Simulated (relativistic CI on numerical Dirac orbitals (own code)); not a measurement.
U XXXIII: computed level list

These numbers are calculated, not measured: Dirac-Coulomb-Breit CI, KLI orbitals optimised for each configuration, QED by a radiative potential, unscaled Slater integrals (own radial code, finite nucleus).

Configuration list (outside the closed core [Kr]): 4d¹⁰4f¹⁴, 4d¹⁰4f¹³5s, 4d¹⁰4f¹²5s², 4d¹⁰4f¹³5p, 4d¹⁰4f¹²5s5p, 4d¹⁰4f¹²5p², 4d¹⁰4f¹³5d, 4d¹⁰4f¹²5s5d, 4d⁹4f¹³5s², 4d⁹4f¹⁴5s, 4d¹⁰4f¹²5p5d, 4d¹⁰4f¹³5f, 4d⁹4f¹³5s5p, 4d¹⁰4f¹³6s, 4d¹⁰4f¹²5d², 4d⁹4f¹⁴5p. Levels of other configurations are missing.

| No. | Configuration | Term | J | E (Ry) | % | Next component (%) | jj configuration (%) |
| --- | --- | --- | --- | --- | --- | --- | --- |
| 1 | 4d¹⁰4f¹⁴ | ¹S | 0 | 0.0000 | 100 |  | closed (100) |
| 2 | 4d¹⁰4f¹³5s | ³F° | 4 | 11.4850 | 100 |  | 4f7/2^7 5s (100) |
| 3 | 4d¹⁰4f¹³5s | ³F° | 3 | 11.5491 | 50 | 50 ¹F° | 4f7/2^7 5s (99) |
| 4 | 4d¹⁰4f¹³5s | ³F° | 2 | 12.3216 | 100 |  | 4f5/2^5 4f7/2^8 5s (100) |
| 5 | 4d¹⁰4f¹³5s | ¹F° | 3 | 12.3784 | 50 | 50 ³F° | 4f5/2^5 4f7/2^8 5s (99) |
| 6 | 4d¹⁰4f¹³5p | ³D | 3 | 16.5465 | 58 | 27 ³F | 4f7/2^7 5p1/2 (100) |
| 7 | 4d¹⁰4f¹³5p | ³G | 4 | 16.6010 | 43 | 34 ¹G | 4f7/2^7 5p1/2 (100) |
| 8 | 4d¹⁰4f¹³5p | ³G | 3 | 17.4003 | 75 | 17 ¹F | 4f5/2^5 4f7/2^8 5p1/2 (100) |
| 9 | 4d¹⁰4f¹³5p | ³F | 2 | 17.4872 | 42 | 33 ¹D | 4f5/2^5 4f7/2^8 5p1/2 (100) |
| 10 | 4d¹⁰4f¹³5p | ³G | 5 | 22.0384 | 100 |  | 4f7/2^7 5p3/2 (100) |
| 11 | 4d¹⁰4f¹³5p | ¹D | 2 | 22.0531 | 52 | 47 ³D | 4f7/2^7 5p3/2 (98) |
| 12 | 4d¹⁰4f¹³5p | ¹F | 3 | 22.1612 | 43 | 38 ³D | 4f7/2^7 5p3/2 (100) |
| 13 | 4d¹⁰4f¹³5p | ³F | 4 | 22.2727 | 72 | 25 ¹G | 4f7/2^7 5p3/2 (100) |
| 14 | 4d¹⁰4f¹³5p | ³D | 1 | 22.7521 | 100 |  | 4f5/2^5 4f7/2^8 5p3/2 (100) |
| 15 | 4d¹⁰4f¹³5p | ³G | 4 | 22.9272 | 53 | 42 ¹G | 4f5/2^5 4f7/2^8 5p3/2 (100) |
| 16 | 4d¹⁰4f¹³5p | ³F | 2 | 23.0064 | 57 | 28 ³D | 4f5/2^5 4f7/2^8 5p3/2 (98) |
| 17 | 4d¹⁰4f¹³5p | ³F | 3 | 23.0924 | 49 | 26 ¹F | 4f5/2^5 4f7/2^8 5p3/2 (100) |
| 18 | 4d¹⁰4f¹²5s² | ³H | 6 | 23.5776 | 95 | 4 ¹I | 4f7/2^6 (96) |
| 19 | 4d¹⁰4f¹²5s² | ³F | 4 | 23.7043 | 60 | 35 ¹G | 4f7/2^6 (99) |
| 20 | 4d¹⁰4f¹²5s² | ¹D | 2 | 24.1077 | 51 | 27 ³F | 4f7/2^6 (94) |
| 21 | 4d¹⁰4f¹²5s² | ³H | 5 | 24.3742 | 99 |  | 4f5/2^5 4f7/2^7 (99) |
| 22 | 4d¹⁰4f¹²5s² | ³F | 4 | 24.5154 | 35 | 34 ¹G | 4f5/2^5 4f7/2^7 (98) |
| 23 | 4d¹⁰4f¹²5s² | ³F | 3 | 24.5525 | 99 |  | 4f5/2^5 4f7/2^7 (99) |
| 24 | 4d¹⁰4f¹²5s² | ³P | 0 | 24.7626 | 70 | 29 ¹S | 4f7/2^6 (91) |
| 25 | 4d¹⁰4f¹²5s² | ³P | 2 | 24.9218 | 57 | 43 ³F | 4f5/2^5 4f7/2^7 (87) |
| 26 | 4d¹⁰4f¹²5s² | ¹I | 6 | 25.0337 | 95 | 4 ³H | 4f5/2^5 4f7/2^7 (96) |
| 27 | 4d¹⁰4f¹²5s² | ³P | 1 | 25.1822 | 99 |  | 4f5/2^5 4f7/2^7 (99) |
| 28 | 4d¹⁰4f¹²5s² | ³H | 4 | 25.2861 | 65 | 30 ¹G | 4f5/2^4 4f7/2^8 (98) |
| 29 | 4d¹⁰4f¹²5s² | ¹D | 2 | 25.6824 | 48 | 29 ³F | 4f5/2^4 4f7/2^8 (91) |
| 30 | 4d¹⁰4f¹²5s² | ¹S | 0 | 26.6237 | 70 | 29 ³P | 4f5/2^4 4f7/2^8 (91) |
| 31 | 4f¹²(3H)5s<4H>5p | ⁵G° | 6 | 28.0548 | 42 | 20 ⁵H° | 4f7/2^6 5s 5p1/2 (96) |
| 32 | 4f¹²(1G)5s<2G>5p | ³G° | 4 | 28.1954 | 21 | 20 ⁵D° | 4f7/2^6 5s 5p1/2 (100) |
| 33 | 4f¹²(3H)5s<4H>5p | ³I° | 7 | 28.4330 | 43 | 29 ⁵H° | 4f7/2^6 5s 5p1/2 (95) |
| 34 | 4f¹²(3H)5s<2H>5p | ³I° | 6 | 28.4434 | 26 | 22 ³H° | 4f7/2^6 5s 5p1/2 (95) |
| 35 | 4f¹²(3H)5s<2H>5p | ³G° | 5 | 28.4698 | 35 | 20 ³H° | 4f7/2^6 5s 5p1/2 (94) |
| 36 | 4f¹²(3F)5s<4F>5p | ³G° | 5 | 28.5641 | 37 | 18 ⁵F° | 4f7/2^6 5s 5p1/2 (98) |
| 37 | 4f¹²(3F)5s<2F>5p | ³F° | 3 | 28.5767 | 25 | 21 ³G° | 4f7/2^6 5s 5p1/2 (97) |
| 38 | 4d¹⁰4f¹²5s5p | ³F° | 4 | 28.5805 | 23 | 21 ³H° | 4f7/2^6 5s 5p1/2 (98) |
| 39 | 4f¹²(1D)5s<2D>5p | ³F° | 2 | 28.6056 | 27 | 26 ³D° | 4f7/2^6 5s 5p1/2 (94) |
| 40 | 4f¹²(3H)5s<4H>5p | ⁵I° | 5 | 28.8935 | 28 | 20 ³G° | 4f5/2^5 4f7/2^7 5s 5p1/2 (97) |
| 41 | 4f¹²(1D)5s<2D>5p | ³D° | 1 | 28.9385 | 45 | 17 ³P° | 4f7/2^6 5s 5p1/2 (91) |
| 42 | 4f¹²(1D)5s<2D>5p | ³F° | 3 | 28.9626 | 25 | 23 ⁵G° | 4f7/2^6 5s 5p1/2 (79) |
| 43 | 4f¹²(1D)5s<2D>5p | ³F° | 2 | 28.9834 | 25 | 20 ³P° | 4f7/2^6 5s 5p1/2 (92) |
| 44 | 4f¹²(1G)5s<2G>5p | ³G° | 4 | 29.0058 | 23 | 14 ⁵I° | 4f5/2^5 4f7/2^7 5s 5p1/2 (98) |
| 45 | 4f¹²(3F)5s<4F>5p | ⁵F° | 3 | 29.0656 | 18 | 18 ³D° | 4f5/2^5 4f7/2^7 5s 5p1/2 (82) |
| 46 | 4d¹⁰4f¹²5s5p | ³H° | 5 | 29.2433 | 23 | 20 ⁵G° | 4f5/2^5 4f7/2^7 5s 5p1/2 (97) |
| 47 | 4f¹²(3H)5s<4H>5p | ⁵I° | 6 | 29.2546 | 31 | 26 ³I° | 4f5/2^5 4f7/2^7 5s 5p1/2 (98) |
| 48 | 4f¹²(1S)5s<2S>5p | ³P° | 0 | 29.2572 | 50 | 45 ⁵D° | 4f7/2^6 5s 5p1/2 (91) |
| 49 | 4d¹⁰4f¹²5s5p | ³G° | 4 | 29.3110 | 25 | 21 ³H° | 4f5/2^5 4f7/2^7 5s 5p1/2 (98) |
| 50 | 4f¹²(3F)5s<4F>5p | ⁵F° | 2 | 29.3433 | 28 | 19 ⁵D° | 4f5/2^5 4f7/2^7 5s 5p1/2 (91) |
| 51 | 4f¹²(1G)5s<2G>5p | ³F° | 4 | 29.3927 | 20 | 18 ¹G° | 4f5/2^5 4f7/2^7 5s 5p1/2 (95) |
| 52 | 4f¹²(3F)5s<4F>5p | ³G° | 5 | 29.4063 | 26 | 22 ³H° | 4f5/2^5 4f7/2^7 5s 5p1/2 (98) |
| 53 | 4f¹²(3H)5s<4H>5p | ³G° | 3 | 29.4397 | 26 | 20 ³D° | 4f5/2^5 4f7/2^7 5s 5p1/2 (96) |
| 54 | 4f¹²(3F)5s<4F>5p | ⁵G° | 4 | 29.4476 | 32 | 25 ³F° | 4f5/2^5 4f7/2^7 5s 5p1/2 (98) |
| 55 | 4f¹²(3F)5s<2F>5p | ³G° | 3 | 29.4491 | 28 | 22 ³F° | 4f5/2^5 4f7/2^7 5s 5p1/2 (97) |
| 56 | 4f¹²(3F)5s<2F>5p | ³F° | 2 | 29.5363 | 30 | 23 ¹D° | 4f5/2^5 4f7/2^7 5s 5p1/2 (95) |
| 57 | 4f¹²(1I)5s<2I>5p | ³K° | 6 | 29.5559 | 42 | 29 ³I° | 4f5/2^5 4f7/2^7 5s 5p1/2 (97) |
| 58 | 4f¹²(3P)5s<4P>5p | ⁵D° | 1 | 29.5999 | 64 | 23 ³P° | 4f7/2^6 5s 5p1/2 (54) |
| 59 | 4f¹²(3P)5s<4P>5p | ⁵P° | 1 | 29.6466 | 43 | 16 ³D° | 4f5/2^5 4f7/2^7 5s 5p1/2 (60) |
| 60 | 4d¹⁰4f¹³5d | ³P° | 2 | 29.7747 | 33 | 12 ³D° | 4f7/2^7 5d3/2 (47) |
| 61 | 4f¹²(1G)5s<2G>5p | ³H° | 4 | 29.8067 | 35 | 33 ⁵I° | 4f5/2^4 4f7/2^8 5s 5p1/2 (96) |
| 62 | 4f¹²(3P)5s<4P>5p | ³D° | 3 | 29.8079 | 25 | 21 ⁵D° | 4f5/2^5 4f7/2^7 5s 5p1/2 (89) |
| 63 | 4d¹⁰4f¹³5d | ³P° | 2 | 29.8531 | 32 | 14 4d¹⁰4f¹²5s5p ³D° | 4f7/2^7 5d3/2 (45) |
| 64 | 4f¹²(3P)5s<2P>5p | ³P° | 1 | 29.8631 | 32 | 18 ³S° | 4f5/2^5 4f7/2^7 5s 5p1/2 (83) |
| 65 | 4f¹²(1I)5s<2I>5p | ³H° | 6 | 29.8823 | 42 | 32 ³K° | 4f5/2^5 4f7/2^7 5s 5p1/2 (95) |
| 66 | 4d¹⁰4f¹³5d | ³H° | 5 | 29.9074 | 22 | 20 4d¹⁰4f¹²5s5p ³I° | 4f5/2^5 4f7/2^7 5s 5p1/2 (54) |
| 67 | 4f¹²(1I)5s<2I>5p | ³K° | 7 | 29.9215 | 44 | 29 ³I° | 4f5/2^5 4f7/2^7 5s 5p1/2 (95) |
| 68 | 4d¹⁰4f¹³5d | ³H° | 5 | 30.0481 | 29 | 21 ¹H° | 4f7/2^7 5d3/2 (55) |
| 69 | 4f¹²(3P)5s<2P>5p | ³D° | 1 | 30.0858 | 57 | 17 ⁵P° | 4f5/2^5 4f7/2^7 5s 5p1/2 (96) |
| 70 | 4f¹²(3P)5s<4P>5p | ⁵D° | 2 | 30.0922 | 40 | 25 ³P° | 4f5/2^5 4f7/2^7 5s 5p1/2 (90) |

Energies count from the lowest computed level; ° marks odd parity. Percentages are summed over parent terms; the parents shown are those of the largest component, closed shells are left out there, and <> holds an intermediate term. Filled j subshells are mostly left out of the jj labels.

The mean weight of the leading LS term, summed over parents, in these 70 levels is 48 %, and that of the leading jj configuration (from the same eigenvectors) 92 %, so the LS labels are nominal.

At this charge energies of transitions that change n are usually good to better than 1 %, and those within a shell (Δn = 0) to a few per cent.

LS names give the leading component of a level, which can be under half, so a name can repeat, a term be missing and a line seem to break the LS rules.

The run behind this took 1.4 s on one thread (processor not recorded).
